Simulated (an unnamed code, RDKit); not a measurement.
Species: disulfane, H₂S₂ (charge 0, singlet). SMILES: SS

Atoms: S1, S2, H3, H4. Bonds: S1-S2, S1-H3, S2-H4.

Optimised bond lengths (Å) and angles (degrees) at several levels: MMFF94 with RDKit; UFF with RDKit; r2SCAN/def2-TZVP with the unnamed code; wB97X-V/def2-TZVP with the unnamed code; MP2/def2-TZVP with the unnamed code.

```csv
coordinate,MMFF94,UFF,r2SCAN/def2-TZVP,wB97X-V/def2-TZVP,MP2/def2-TZVP
S1-S2,2.051,2.128,2.054,2.046,2.055
S1-H3,1.342,1.407,1.349,1.343,1.340
S2-S1-H3,99.6,92.1,98.7,98.5,98.3
```
